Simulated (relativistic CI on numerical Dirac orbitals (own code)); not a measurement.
**What each ingredient does to the levels of Ra⁶⁹⁺**

Base calculation: Dirac-Coulomb-Breit CI, KLI orbitals optimised for each configuration, model QED, unscaled Slater integrals.

Configuration list (outside the closed core [Ne]): 3s2 3p6 3d, 3s2 3p5 3d2, 3s 3p6 3d2, 3s2 3p6 4s, 3s2 3p6 4p, 3s2 3p6 4d, 3s2 3p5 3d 4s, 3s2 3p6 4f, 3s2 3p5 3d 4p, 3p6 3d3, 3p5 3d4, 3p5 3d3 4s. Double excitations out of closed p, d and f shells are left out; levels of such configurations are missing from the list, as are those of other unlisted configurations, and high levels can miss mixing partners. These lack a partner that the ground configuration has and come out too high: 3s2 3p5 3d 4p.

Variants: (1) valence Slater integrals scaled by 0.9; (2) QED terms removed; (3) non-relativistic limit. Shifts of the energy above 3s2 3p6 3d 2D_3/2, in eV, for the lowest level and the first level of each name with at least 55 % of one term (blank where a level changes its place among those of its configuration and J or its character, or is not in the variant):

| Level | Base | Δ(1) | Δ(2) | Δ(3) |
| --- | --- | --- | --- | --- |
| 3s2 3p6 3d 2D_3/2 | 0.00 | 0.00 | 0.00 | 0.00 |
| 3s2 3p6 3d 2D_5/2 | 173.55 | 0.00 | -0.40 | -173.55 |
| 3s2 3p5 3d2 4D°_1/2 | 323.50 | +2.73 | +1.87 | -49.87 |
| 3s2 3p5 3d2 4G°_9/2 | 489.04 | +2.48 | +1.48 | -201.71 |
| 3s2 3p5 3d2 2H°_11/2 | 502.56 | +0.99 | +1.48 |  |
| 3s2 3p5 3d2 2G°_9/2 | 525.00 | -1.08 | +1.48 |  |
| 3s2 3p5 3d2 2F°_5/2 | 557.36 | -4.24 | +1.48 |  |
| 3s2 3p5 3d2 2P°_1/2 | 564.92 | -5.06 | +1.49 | -255.85 |
| 3s2 3p5 3d2 4G°_11/2 | 661.70 | +2.01 | +1.09 |  |
| 3s 3p6 3d2 4F_3/2 | 1418.48 | +1.62 | +9.88 | -895.41 |
| 3s 3p6 3d2 4F_7/2 | 1587.83 | +1.89 | +9.48 | -1064.75 |
| 3s 3p6 3d2 4P_3/2 | 1601.46 | +0.60 | +9.48 | -1060.00 |
| 3s 3p6 3d2 2G_9/2 | 1608.42 | -0.27 | +9.48 |  |
| 3s 3p6 3d2 2F_5/2 | 1612.40 | -0.63 | +9.49 |  |
| 3s 3p6 3d2 2G_7/2 | 1619.44 | -1.41 | +9.48 |  |
| 3s 3p6 3d2 2P_1/2 | 1629.70 | -2.19 | +9.49 | -1057.16 |
| 3s 3p6 3d2 4F_9/2 | 1762.84 | +1.42 | +9.09 |  |

At this charge energies of transitions that change n are usually good to better than 1 %, and those within a shell (Δn = 0) to a few per cent.

Ionisation energy from the two ground configurations alone: base 8252.08 eV. The NIST ASD value (theoretical) is 8250 eV.

LS names give the leading component of a level, which can be under half, so a name can repeat, a term be missing and a line seem to break the LS rules.

Run times: 4 timed runs behind this took 0.24 to 0.43 s of wall time each, on one thread of Arm Neoverse V2. The hosts were shared with other jobs.
